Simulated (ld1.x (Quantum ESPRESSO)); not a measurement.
**Pm (Z = 61): TM semilocal pseudisation with PBE, scalar-relativistic reference atom.**

Input for ld1.x (Quantum ESPRESSO) 7.5:

```
&input
   title='Pm', zed=61., rel=1, dft='PBE', iswitch=3,
   config='[Xe] 4f5 5d0 6s2 6p0',
   nld=4, rlderiv=2.55, eminld=-5.0, emaxld=5.0, deld=0.02
 /
 &inputp
   pseudotype=1, tm=.true., lloc=2,
   nlcc=.false.,
   file_pseudopw='Pm.pp', file_wfcaegen='ae.wfc', file_wfcncgen='nc.wfc'
 /
4
5S  1  0   2.00   0.00  1.80  1.80  0.0
5P  2  1   6.00   0.00  2.25  2.25  0.0
4F  4  3   5.00   0.00  0.90  0.90  0.0
5D  3  2   0.00   0.00  2.35  2.35  0.0
 &test
   configts(1)='4f5 5s2 5p6 5d0 6s2 6p0'
 /
```

Command:

```bash
ld1.x < Pm.in > Pm.out
```

Output (shortened: banner, matrices, multipoles, cross overlaps and the repeated all-electron block are left out):

```
Program LD1 v.7.5
     --------------------------- All-electron run ----------------------------

     Pm
     scalar relativistic calculation

     atomic number is 61.00
     dft =PBE   lsd =0 sic =0 latt =0  beta=0.20 tr2=1.0E-14
     Exchange-correlation= PBE
                           (   1   4   3   4   0   0   0)
     mesh =1259 r(mesh) = 100.89962 a.u. xmin = -7.00 dx = 0.01250
     1 Ry =  13.60569312 eV, c = 137.03599908

     n l     nl                  e(Ry)          e(Ha)          e(eV)
     1 0     1S 1( 2.00)     -3309.2406     -1654.6203    -45024.5119
     2 0     2S 1( 2.00)      -538.0379      -269.0189     -7320.3782
     2 1     2P 1( 6.00)      -480.4554      -240.2277     -6536.9290
     3 0     3S 1( 2.00)      -117.3281       -58.6640     -1596.3299
     3 1     3P 1( 6.00)       -99.2502       -49.6251     -1350.3677
     4 0     4S 1( 2.00)       -23.3280       -11.6640      -317.3940
     4 1     4P 1( 6.00)       -17.3969        -8.6985      -236.6970
     3 2     3D 1(10.00)       -74.4846       -37.2423     -1013.4152
     5 0     5S 1( 2.00)        -3.0775        -1.5388       -41.8717
     5 1     5P 1( 6.00)        -1.6663        -0.8331       -22.6710
     4 2     4D 1(10.00)        -9.0225        -4.5113      -122.7576
     4 3     4F 1( 5.00)        -0.1582        -0.0791        -2.1523
     5 2     5D 1( 0.00)        -0.1325        -0.0662        -1.8027
     6 0     6S 1( 2.00)        -0.2603        -0.1302        -3.5419
     6 1     6P 1( 0.00)        -0.0897        -0.0448        -1.2198

     final scf error:  4.2E-15 reached in  32 iterations

     Etot =  -20041.139296 Ry,  -10020.569648 Ha, -272673.591101 eV

     Ekin =   21377.325812 Ry,   10688.662906 Ha,  290853.334783 eV
     Encl =  -48731.525912 Ry,  -24365.762956 Ha, -663026.186972 eV
     Eh   =    7770.315099 Ry,    3885.157549 Ha,  105720.522701 eV
     Exc  =    -457.254295 Ry,    -228.627147 Ha,   -6221.261614 eV

     normalization and overlap integrals

     s(1S/1S) =  1.000000  <r> =   0.0232  <r2> =    0.0007  r(max) =   0.0148
     s(2S/2S) =  1.000000  <r> =   0.0990  <r2> =    0.0116  r(max) =   0.0843
     s(2P/2P) =  1.000000  <r> =   0.0871  <r2> =    0.0093  r(max) =   0.0673
     s(3S/3S) =  1.000000  <r> =   0.2605  <r2> =    0.0775  r(max) =   0.2379
     s(3P/3P) =  1.000000  <r> =   0.2588  <r2> =    0.0776  r(max) =   0.2350
     s(4S/4S) =  1.000000  <r> =   0.5929  <r2> =    0.3966  r(max) =   0.5497
     s(4P/4P) =  1.000000  <r> =   0.6278  <r2> =    0.4481  r(max) =   0.5779
     s(3D/3D) =  1.000000  <r> =   0.2362  <r2> =    0.0657  r(max) =   0.1924
     s(5S/5S) =  1.000000  <r> =   1.4405  <r2> =    2.3351  r(max) =   1.2861
     s(5P/5P) =  1.000000  <r> =   1.6938  <r2> =    3.2647  r(max) =   1.4574
     s(4D/4D) =  1.000000  <r> =   0.6882  <r2> =    0.5498  r(max) =   0.6000
     s(4F/4F) =  1.000000  <r> =   1.0687  <r2> =    1.6306  r(max) =   0.6387
     s(5D/5D) =  1.000000  <r> =   3.3295  <r2> =   13.9176  r(max) =   2.2015
     s(6S/6S) =  1.000000  <r> =   4.3769  <r2> =   21.7639  r(max) =   3.7215
     s(6P/6P) =  1.000000  <r> =   6.1009  <r2> =   42.8032  r(max) =   5.0235

     ------------------------ End of All-electron run ------------------------

     --------------------- Generating NC pseudopotential ---------------------

      Generating local pot.: lloc=2, matching radius rcloc =   2.3500

      Wfc   5S  rcut= 1.802  Using Troullier-Martins method

      Wfc   5P  rcut= 2.257  Using Troullier-Martins method

      Wfc   4F  rcut= 0.895  Using Troullier-Martins method

     ------------------- End of pseudopotential generation -------------------

     Computing logarithmic derivative in   2.54186

       Warning: n=3, l=1 expected 1 nodes, found 0
       Setting wfc to zero for this iteration
       (This warning will only be printed once per wavefunction)

     Computing logarithmic derivative in   2.54186
     Computing the partial wave expansion
     R is outside the sphere for l=    0 j= 0.00
     R is outside the sphere for l=    1 j= 0.00
       no projector for channel:   2
     R is outside the sphere for l=    3 j= 0.00

     ---------------------- Testing the pseudopotential ----------------------

     Pm
     scalar relativistic calculation

     atomic number is 61.00   valence charge is 15.00
     dft =PBE   lsd =0 sic =0 latt =0  beta=0.20 tr2=1.0E-14
     mesh =1259 r(mesh) = 100.89962 xmin = -7.00 dx = 0.01250

     n l     nl             e AE (Ry)        e PS (Ry)    De AE-PS (Ry)
     4 3     4F   1( 5.00)       -0.15819       -0.15792       -0.00027
     1 0     5S   1( 2.00)       -3.07751       -3.07752        0.00001
     2 1     5P   1( 6.00)       -1.66629       -1.66629        0.00000
     3 2     5D   1( 0.00)       -0.13249       -0.13249       -0.00000
     2 0     6S   1( 2.00)       -0.26032       -0.27070        0.01038  !
     3 1     6P   1( 0.00)       -0.08965       -0.08965        0.00000

     eps = 7.3E-15  iter = 28

     Etot =  -20041.139296 Ry,  -10020.569648 Ha, -272673.591101 eV
     Etotps =  -136.200536 Ry,     -68.100268 Ha,   -1853.102692 eV

     Ekin =     152.102174 Ry,      76.051087 Ha,    2069.455498 eV
     Encl =    -282.347336 Ry,    -141.173668 Ha,   -3841.531213 eV
     Ehrt =     123.525514 Ry,      61.762757 Ha,    1680.650238 eV
     Ecxc =     -15.978842 Ry,      -7.989421 Ha,    -217.403218 eV
     Epseu=    -113.502045 Ry,     -56.751023 Ha,   -1544.273999 eV

     ---------------------- End of pseudopotential test ----------------------
```

Generation and configuration tests took about 4.3 s on one core of a shared server CPU.

Transferability test of the new file with ld1.x, input:

```
&input
   title='Pm', zed=61., rel=1, dft='PBE', iswitch=2,
   config='[Xe] 4f5 5d0 6s2 6p0'
 /
 &test
   file_pseudo='Pm.pp', nconf=8,
   configts(1)='4f5 5s2 5p6 5d0 6s2 6p0',
   configts(2)='4f5 5s2 5p6 5d0 6s1 6p0',
   configts(3)='4f5 5s2 5p6 5d0 6s0 6p0',
   configts(4)='4f4 5s2 5p6 5d0 6s0 6p0',
   configts(5)='4f6 5s2 5p6 5d0 6s0 6p0',
   configts(6)='4f5 5s2 5p6 5d0 6s0 6p1',
   configts(7)='4f5 5s2 5p6 5d0 6s1.5 6p0',
   configts(8)='4f5 5s1 5p6 5d0 6s2 6p0'
 /
```

```bash
ld1.x < Pm.test.in > Pm.test.out
```

Pseudopotential blocks of its output, shortened (energy terms left out; the distinct warnings before each block abridged to one line each):

```
     Warning: n=3, l=1 expected 1 nodes, found 0
     ---------------------- Testing the pseudopotential ----------------------

     n l     nl             e AE (Ry)        e PS (Ry)    De AE-PS (Ry)
     4 3     4F   1( 5.00)       -0.15819       -0.15792       -0.00027
     1 0     5S   1( 2.00)       -3.07751       -3.07752        0.00001
     2 1     5P   1( 6.00)       -1.66629       -1.66629        0.00000
     3 2     5D   1( 0.00)       -0.13249       -0.13249       -0.00000
     2 0     6S   1( 2.00)       -0.26032       -0.27070        0.01038  !
     3 1     6P   1( 0.00)       -0.08965       -0.08965        0.00000

     eps = 3.8E-15  iter = 41

     Etot =  -20041.139296 Ry,  -10020.569648 Ha, -272673.591101 eV
     Etotps =  -136.200534 Ry,     -68.100267 Ha,   -1853.102671 eV

     ---------------------- End of pseudopotential test ----------------------

          ---------------------- Testing the pseudopotential ----------------------

     n l     nl             e AE (Ry)        e PS (Ry)    De AE-PS (Ry)
     4 3     4F   1( 5.00)       -0.59916       -0.60868        0.00952  !
     1 0     5S   1( 2.00)       -3.52342       -3.53295        0.00953  !
     2 1     5P   1( 6.00)       -2.11112       -2.12020        0.00908  !
     3 2     5D   1( 0.00)       -0.53395       -0.54043        0.00648  !
     2 0     6S   1( 1.00)       -0.61079       -0.62961        0.01881  !
     3 1     6P   1( 0.00)       -0.38764       -0.38764        0.00000

     eps = 9.5E-15  iter = 18

     Etot =  -20040.707645 Ry,  -10020.353822 Ha, -272667.718180 eV
     Etotps =  -135.754393 Ry,     -67.877196 Ha,   -1847.032609 eV
     dEtot_ae =       0.431652 Ry
     dEtot_ps =       0.446141 Ry,   Delta E=      -0.014490 Ry

     ---------------------- End of pseudopotential test ----------------------

          ---------------------- Testing the pseudopotential ----------------------

     n l     nl             e AE (Ry)        e PS (Ry)    De AE-PS (Ry)
     4 3     4F   1( 5.00)       -1.11651       -1.14087        0.02436  !
     1 0     5S   1( 2.00)       -4.04600       -4.06882        0.02282  !
     2 1     5P   1( 6.00)       -2.62929       -2.65062        0.02133  !
     3 2     5D   1( 0.00)       -0.99993       -1.01583        0.01590  !
     2 0     6S   1( 0.00)       -0.99884       -1.03049        0.03165  !
     3 1     6P   1( 0.00)       -0.71435       -0.21431       -0.50005  !

     eps = 4.8E-15  iter = 17

     Etot =  -20039.903542 Ry,  -10019.951771 Ha, -272656.777801 eV
     Etotps =  -134.925356 Ry,     -67.462678 Ha,   -1835.752988 eV
     dEtot_ae =       1.235755 Ry
     dEtot_ps =       1.275178 Ry,   Delta E=      -0.039423 Ry

     ---------------------- End of pseudopotential test ----------------------

          ---------------------- Testing the pseudopotential ----------------------

     n l     nl             e AE (Ry)        e PS (Ry)    De AE-PS (Ry)
     4 3     4F   1( 4.00)       -2.32653       -2.35259        0.02606  !
     1 0     5S   1( 2.00)       -5.09144       -5.11018        0.01874  !
     2 1     5P   1( 6.00)       -3.60435       -3.62238        0.01803  !
     3 2     5D   1( 0.00)       -1.78589       -1.79527        0.00938  !
     2 0     6S   1( 0.00)       -1.59068       -1.64738        0.05671  !
     3 1     6P   1( 0.00)       -1.22427       -1.26016        0.03589  !

     eps = 7.9E-16  iter = 21

     Etot =  -20038.198647 Ry,  -10019.099323 Ha, -272633.581524 eV
     Etotps =  -133.197453 Ry,     -66.598727 Ha,   -1812.243674 eV
     dEtot_ae =       2.940650 Ry
     dEtot_ps =       3.003081 Ry,   Delta E=      -0.062431 Ry

     ---------------------- End of pseudopotential test ----------------------

          ---------------------- Testing the pseudopotential ----------------------

     n l     nl             e AE (Ry)        e PS (Ry)    De AE-PS (Ry)
     4 3     4F   1( 6.00)       -0.23252       -0.24735        0.01482  !
     1 0     5S   1( 2.00)       -3.22336       -3.24225        0.01889  !
     2 1     5P   1( 6.00)       -1.85144       -1.86909        0.01765  !
     3 2     5D   1( 0.00)       -0.39225       -0.40448        0.01224  !
     2 0     6S   1( 0.00)       -0.52305       -0.54027        0.01723  !
     3 1     6P   1( 0.00)       -0.32756       -0.32756        0.00000

     eps = 1.8E-15  iter = 23

     Etot =  -20040.539892 Ry,  -10020.269946 Ha, -272665.435786 eV
     Etotps =  -135.579988 Ry,     -67.789994 Ha,   -1844.659717 eV
     dEtot_ae =       0.599405 Ry
     dEtot_ps =       0.620546 Ry,   Delta E=      -0.021141 Ry

     ---------------------- End of pseudopotential test ----------------------

          Warning: convergence not achieved
     Warning: n=1, l=0 expected 0 nodes, found 1
     Warning: n=2, l=1 expected 0 nodes, found 1
     Warning: n=3, l=2 expected 0 nodes, found 1
     ---------------------- Testing the pseudopotential ----------------------

     n l     nl             e AE (Ry)        e PS (Ry)    De AE-PS (Ry)
     4 3     4F   1( 5.00)       -0.68505       -0.00000       -0.68505  !
     1 0     5S   1( 2.00)       -3.61233       -0.03159       -3.58074  !
     2 1     5P   1( 6.00)       -2.19796       -0.00000       -2.19796  !
     3 2     5D   1( 0.00)       -0.60081       -0.60081        0.00000
     2 0     6S   1( 0.00)       -0.66019       -0.85825        0.19806  !
     3 1     6P   1( 1.00)       -0.43491       -0.00000       -0.43491  !

     eps = 1.9E-01  iter =201

     Etot =  -20040.483290 Ry,  -10020.241645 Ha, -272664.665682 eV
     Etotps =   -56.844399 Ry,     -28.422200 Ha,    -773.407454 eV
     dEtot_ae =       0.656006 Ry
     dEtot_ps =      79.356135 Ry,   Delta E=     -78.700129 Ry

     ---------------------- End of pseudopotential test ----------------------

          ---------------------- Testing the pseudopotential ----------------------

     n l     nl             e AE (Ry)        e PS (Ry)    De AE-PS (Ry)
     4 3     4F   1( 5.00)       -0.36809       -0.37220        0.00411
     1 0     5S   1( 2.00)       -3.28977       -3.29415        0.00438
     2 1     5P   1( 6.00)       -1.87832       -1.88254        0.00422
     3 2     5D   1( 0.00)       -0.32406       -0.32700        0.00293
     2 0     6S   1( 1.50)       -0.42999       -0.44417        0.01418  !
     3 1     6P   1( 0.00)       -0.23267       -0.23267        0.00000

     eps = 5.6E-15  iter = 26

     Etot =  -20040.967306 Ry,  -10020.483653 Ha, -272671.251052 eV
     Etotps =  -136.022361 Ry,     -68.011181 Ha,   -1850.678503 eV
     dEtot_ae =       0.171990 Ry
     dEtot_ps =       0.178173 Ry,   Delta E=      -0.006183 Ry

     ---------------------- End of pseudopotential test ----------------------

          ---------------------- Testing the pseudopotential ----------------------

     n l     nl             e AE (Ry)        e PS (Ry)    De AE-PS (Ry)
     4 3     4F   1( 5.00)       -0.99941       -0.98311       -0.01629  !
     1 0     5S   1( 1.00)       -3.89125       -3.88155       -0.00970  !
     2 1     5P   1( 6.00)       -2.43818       -2.43239       -0.00579  !
     3 2     5D   1( 0.00)       -0.73548       -0.73267       -0.00281
     2 0     6S   1( 2.00)       -0.72133       -0.74106        0.01973  !
     3 1     6P   1( 0.00)       -0.45932       -0.13780       -0.32152  !

     eps = 7.5E-15  iter = 17

     Etot =  -20037.668740 Ry,  -10018.834370 Ha, -272626.371777 eV
     Etotps =  -132.732092 Ry,     -66.366046 Ha,   -1805.912117 eV
     dEtot_ae =       3.470556 Ry
     dEtot_ps =       3.468442 Ry,   Delta E=       0.002115 Ry

     ---------------------- End of pseudopotential test ----------------------
```
